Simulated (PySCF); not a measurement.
# `Cl/C=C1/C[C@H](Cl)[Si@@H]1Cl`, C4H5Cl3Si

Molfile (atoms numbered from 1):
```
C4H5Cl3Si
     RDKit          3D

 13 13  0  0  0  0  0  0  0  0999 V2000
    1.0658   -1.5967   -2.7556 Cl  0  0  0  0  0  0  0  0  0  0  0  0
    0.2382   -1.6672   -1.2508 C   0  0  0  0  0  0  0  0  0  0  0  0
    0.1392   -0.6154   -0.4563 C   0  0  0  0  0  0  0  0  0  0  0  0
   -0.5549   -0.5289    0.8844 C   0  0  0  0  0  0  0  0  0  0  0  0
   -0.2402    0.9435    1.2092 C   0  0  2  0  0  0  0  0  0  0  0  0
   -1.7123    1.9288    1.4423 Cl  0  0  0  0  0  0  0  0  0  0  0  0
    0.7011    1.1920   -0.4716 Si  0  0  2  0  0  4  0  0  0  0  0  0
   -0.1554    2.4056   -1.7996 Cl  0  0  0  0  0  0  0  0  0  0  0  0
   -0.1809   -2.6396   -1.0322 H   0  0  0  0  0  0  0  0  0  0  0  0
   -1.6254   -0.7151    0.8034 H   0  0  0  0  0  0  0  0  0  0  0  0
   -0.1430   -1.2209    1.6186 H   0  0  0  0  0  0  0  0  0  0  0  0
    0.3360    1.0624    2.1243 H   0  0  0  0  0  0  0  0  0  0  0  0
    2.1273    1.4521   -0.3340 H   0  0  0  0  0  0  0  0  0  0  0  0
  1  2  1  0
  2  3  2  0
  3  4  1  0
  4  5  1  0
  5  6  1  0
  5  7  1  0
  7  8  1  0
  7  3  1  0
  2  9  1  0
  4 10  1  0
  4 11  1  0
  5 12  1  1
  7 13  1  1
M  END
```

Method used: PySCF 2.14.0, TDDFT CAM-B3LYP/aug-cc-pVDZ circular dichroism and optical rotation, one conformer, gas phase. Geometry: GFN2-xTB.

Singlets 11 and 12 lie within 0.01 eV of each other, so their separate moments and overlaps can depend on how they mix.

Stereocentres: C5 S, Si7 R.

(1) Give the optical rotatory dispersion at 633, 589.3, 546, 436, 405, 365, 355 nm.

(2) And for the mirror image at 589.3 nm?

(3) What is the molar rotation [Φ] = [α]·M/100 of the geometry above at 589.3 nm?

## Answers

(1) [α] in deg dm⁻¹ (g/mL)⁻¹:
| λ (nm) | origin-invariant length gauge | modified velocity gauge | length gauge (centre of mass) | isotropic polarisability (au) |
| --- | --- | --- | --- | --- |
| 633 | +178.9 | +179.6 | +173.3 | 115.5 |
| 589.3 | +211.0 | +211.8 | +204.4 | 116.1 |
| 546 | +252.7 | +253.6 | +244.9 | 116.8 |
| 436 | +446.2 | +447.1 | +432.8 | 119.8 |
| 405 | +547.1 | +547.8 | +530.9 | 121.3 |
| 365 | +746.1 | +746.1 | +724.4 | 124.0 |
| 355 | +815.2 | +814.9 | +791.7 | 124.8 |

(2) -211.0 deg dm⁻¹ (g/mL)⁻¹ (origin-invariant length gauge): the same size and the opposite sign.

(3) With M = 187.52 g/mol, +395.6 deg cm² dmol⁻¹ (origin-invariant length gauge).

The first excitation lies at 5.59 eV (222 nm) with R = -23.2 × 10⁻⁴⁰ esu² cm² (velocity form).

Cost: the PySCF run behind this (13 atoms in its input) needed 3.9 min of wall time on one thread of Arm Neoverse V1, with a peak memory of 1.2 GiB. The host was shared with other jobs.
